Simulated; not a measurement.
Spin states of [trisilane]+, started from a rough parent molecule geometry. Each multiplicity (2, 4) was relaxed separately from this start (or a copy with other small noise):

```xyz
11

Si     1.8365     0.7209    -0.0270
Si     0.1663    -0.8945    -0.0788
Si    -1.9476    -0.0712     0.1259
H      3.2116     0.2160    -0.1568
H      1.6518     1.7003    -1.1157
H      1.7759     1.4368     1.2041
H      0.4558    -1.8855     0.9258
H      0.2805    -1.7034    -1.3623
H     -2.2898     0.8857    -0.9620
H     -2.1296     0.6820     1.3682
H     -3.0114    -1.0872     0.0786
```

Charge 1. Energies are electronic, without zero-point terms. Only these multiplicities were tried. The multiplicity alone is fixed; the spatial state is the one that the search reached.

Results with PBE0/def2-TZVP (unrestricted):

| state | ΔE (kcal/mol) | <S²> | point group | bonding | Hessian |
|---|---|---|---|---|---|
| doublet | 0.0 | 0.76 | C2 | same bonds | minimum |
| quartet | 76.8 | 3.76 | C2 | complex of H3Si + H3Si + H2Si (closest contact Si···Si 2.9 Å, total charge +1) | minimum of the loosely bound pieces |

- doublet: Distances (Å): Si1–Si2 2.451, Si1–H4 1.487, Si1–H5 1.476, Si1–H6 1.476, Si2–Si3 2.451, Si2–H7 1.478, Si2–H8 1.478, Si3–H9 1.476 (the first ones only); angles (°): Si2–Si1–H4 95.7, Si2–Si1–H5 104.2, Si2–Si1–H6 108.9, H4–Si1–H5 115.6, H4–Si1–H6 114.4, H5–Si1–H6 115.3, Si1–Si2–Si3 83.6, Si1–Si2–H7 115.0 (the first ones only).
- quartet: Bonds (Å): Si1–H4 1.477, Si1–H5 1.478, Si1–H6 1.478, Si2–H7 1.489, Si2–H8 1.489, Si3–H9 1.478, Si3–H10 1.478, Si3–H11 1.477; angles (°): H4–Si1–H5 116.6, H4–Si1–H6 116.5, H5–Si1–H6 116.8, H7–Si2–H8 127.7, H9–Si3–H10 116.8, H9–Si3–H11 116.5, H10–Si3–H11 116.6; closest contact between the pieces: Si2···Si3 2.92.

quartet: Which piece holds the charge and spin is not read from the run.
quartet: Distances between the pieces and their soft modes are only loosely converged.
